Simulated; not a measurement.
At, configuration [Hg] 6p5. Calculated with a radial shooting solver on a logarithmic mesh with Libxc functionals: scalar-relativistic Kohn-Sham, PBEsol, spin-polarised, spherical densities, finite nucleus; open shells are filled with parallel spins first (spin-orbit coupling, left out, can overturn this in heavy ions); Fermi nuclear charge, rms radius 5.5391 fm.

X-ray form factor f0, the Fourier transform of the density (f0(0) = 85):

| sin(theta)/lambda (1/angstrom) | f0 (electrons) |
|---|---|
| 0.05 | 83.656 |
| 0.1 | 80.231 |
| 0.15 | 75.911 |
| 0.2 | 71.549 |
| 0.25 | 67.472 |
| 0.3 | 63.712 |
| 0.4 | 56.951 |
| 0.5 | 51.044 |
| 0.6 | 45.958 |
| 0.8 | 37.925 |
| 1 | 31.813 |
| 1.25 | 25.771 |
| 1.5 | 21.201 |
| 2 | 15.840 |

Time and hardware: the run behind this needed 0.27 s of wall time on one thread (processor not recorded).
